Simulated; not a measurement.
Reaction (redistribution): `C[CH2][In]([F])[SH]` + `O/C(F)=[CH]\[GeH3]` → `C[CH2][In]([F])[F]` + `O/C(S)=[CH]\[GeH3]`

Isolated molecules relaxed with PBE0-D4/def2-TZVP; ΔE leaves out vibrations. CBS: MP2 limit from def2 TZ/QZ plus the TZ coupled-cluster correction, frozen cores. Double bonds are as drawn, so ΔE can hold a change between cis and trans. DFT in def2-TZVPP. def2 core potentials past Kr. For Ge, In outer-core shells are correlated without core-valence functions, which leaves a few kJ/mol of doubt a bond. Scalar relativity is left out up to krypton. Each species was taken in one conformer, which may not be the lowest.

| level | ΔE (eV) |
| --- | --- |
| B2PLYP | 0.15 |
| LC-ωPBE | 0.17 |
| CCSD/def2-TZVPP | 0.23 |
| HF/def2-QZVPP | 0.36 |

(1) What does CCSD(T)/CBS give? (Best estimate.)

(2) What do rigid-rotor, harmonic-oscillator terms from PBE0-D4/def2-TZVP frequencies (298.15 K, 1 bar) make of the CCSD(T)/CBS value? (Estimate.)

Largest T1 diagnostic among the species: 0.015.

Results:

(1) The program gave: +0.11 eV. The listed levels differ from it by 0.04, 0.06, 0.12, 0.25 eV.

(2) Computed: ΔZPE = 0.00 eV, ΔH = +0.10 eV, ΔS = -12 J/(mol·K), ΔG = +0.14 eV. Modes under 50 cm⁻¹ make the entropy rough.

The D4 term adds −0.04 eV with B3LYP and −0.02 eV with PBE0; it sums over pairs of atoms, weighted by their polarisabilities, and B3LYP, whose exchange is more repulsive, gets the larger term. At CCSD(T), def2-SVP lies +0.18 eV from the extrapolated value and def2-TZVPP +0.09 eV. From BLYP to BHLYP (50 % exact exchange), in def2-TZVPP and without D4, ΔE moves by +0.14 eV.

B3LYP here is the variant with VWN-RPA as its local correlation; programs differ in this.

CCSD(T)/CBS has its own doubt, a few kJ/mol and more with outer-core shells, so smaller differences from it don't rank the levels.

Wall-clock times of runs on species here (10 to 11 atoms): LC-wPBE/def2-TZVPP single point (3 runs), 2.6 to 4.5 s each; PBE0-D4/def2-TZVPP single point (4 runs), 2.9 to 7 s each; CCSD(T)/def2-SVP single point (4 runs), 9.5 to 18 s each; PBE0-D4/def2-TZVP relaxation (4 runs), 48 s to 4.1 min each; PBE0-D4/def2-TZVP vibrational analysis (4 runs), 2.6 to 6.2 min each; CCSD(T)/def2-TZVPP single point (4 runs), 4.4 to 9.9 min each. They ran on 4 threads of Arm Neoverse N1 or Arm Neoverse V1 (where recorded). Some hosts were shared, and the program was a development build.
